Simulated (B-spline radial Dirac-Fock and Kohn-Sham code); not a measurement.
# Auger decay of the 1s hole in Fm²⁺

System: fermium as Fm²⁺ in the configuration 1s2 2s2 2p6 3s2 3p6 3d10 4s2 4p6 4d10 4f14 5s2 5p6 5d10 5f12 6s2 6p6.

Calculated with an atomic code on a B-spline grid, using independent-particle rates on relativistic LDA orbitals of the hole state (multipoles up to L = 3, Coulomb Auger matrix elements, transition energies from Dirac-Fock). Kinetic energies are configuration averages from the vacuum level; the two-hole energies are estimated from single-hole states. The rates lack the Breit term, which in heavy atoms raises K-L1L1 and K-L1L2.

```tsv
transition	kinetic energy (eV)	width (meV)	share (%)
K-L1L1	86367.7	269	11.1
K-L1L2	87311.7	457	18.9
K-L2L2	88134.6	23.3	1.0
K-L1L3	93142.9	188	7.8
K-L2L3	94012.7	396	16.4
K-L3L3	99831.5	110	4.6
K-L1M1	106964.6	112	4.6
K-L1M2	107371.4	109	4.5
K-L2M1	107892.4	76.2	3.2
K-L1M3	108767.7	48.3	2.0
K-L2M3	109701.9	86.3	3.6
K-L1N1	112297.9	30.6	1.3
K-L1N2	112492.7	29.8	1.2
K-L1N3	112877.1	13.4	0.6
K-L2N1	113237.5	19.7	0.8
K-L3M1	113676.4	29.7	1.2
K-L2N3	113818.2	22.9	0.9
K-L3M2	114090.0	71.1	2.9
K-L3M3	115489.7	48.3	2.0
K-L3M4	116125.7	12.5	0.5
K-L3N2	119210.9	18.3	0.8
K-L3N3	119596.0	12.9	0.5
K-M1M2	127808.1	18.4	0.8
K-M2M3	129602.9	15.8	0.7
```

The listed channels hold 92 % of the non-radiative rate. Summed by principal shells, of 2.42 eV in all: KLL 59.7 %, KLM 26.1 %, KLN 7.0 %, KMM 2.7 %, KLO 1.9 %, KMN 1.5 %.
